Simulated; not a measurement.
Consider the redistribution: `[CH3][SnH]([F])[SiH2]F` + `C=CN[SiH2]C` → `C[SiH2]N[SiH2]F` + `C=[CH][SnH]([CH3])[F]`.

Program: an electronic-structure code. Geometries: PBE0-D4/def2-TZVP. ΔE: electronic, gas phase. CCSD(T)/CBS is the MP2 limit (def2-TZVPP, def2-QZVPP) plus CCSD(T) − MP2 in def2-TZVPP, frozen cores. def2 core potentials past Kr. For Sn outer-core shells are correlated without core-valence functions, which leaves a few kJ/mol of doubt a bond. One conformer a species, not always the lowest.

| species | HF/CBS(def2) energy (Eh) |
| --- | --- |
| `[CH3][SnH]([F])[SiH2]F` | -742.75944 |
| `C=CN[SiH2]C` | -462.33934 |
| `C[SiH2]N[SiH2]F` | -774.56422 |
| `C=[CH][SnH]([CH3])[F]` | -430.57320 |

Question: Work out ΔE.

Answer: ΔE = (-774.56422) + (-430.57320) − (-742.75944) − (-462.33934) = -0.03864 Eh = -1.05 eV. CCSD(T)/CBS gives -1.06 eV.

Largest T1 diagnostic among the species: 0.013.

The D4 term adds −0.04 eV with B3LYP and −0.02 eV with PBE0; it sums over pairs of atoms, weighted by their polarisabilities, and B3LYP, whose exchange is more repulsive, gets the larger term. In def2-TZVPP, CCSD(T) changes the Hartree–Fock value by −0.03 eV (the triples alone add −0.00 eV) and MP2 changes it by −0.09 eV. From PBE to PBE0 (25 % exact exchange), in def2-TZVPP and without D4, ΔE moves by −0.10 eV.

B3LYP here is the variant with VWN-RPA as its local correlation; programs differ in this.

Wall-clock times of runs on species here (11 to 14 atoms): PBE0-D4/def2-TZVPP single point (4 runs), 1.4 to 6 s each on 2 to 4 threads, plus one NVIDIA H100 GPU for one of the runs; PBE0-D4/def2-TZVP vibrational analysis, 77 s on 4 threads. They ran on various AMD EPYC and Arm Neoverse processors. The hosts and some GPUs were shared with other jobs. The program was a development build.
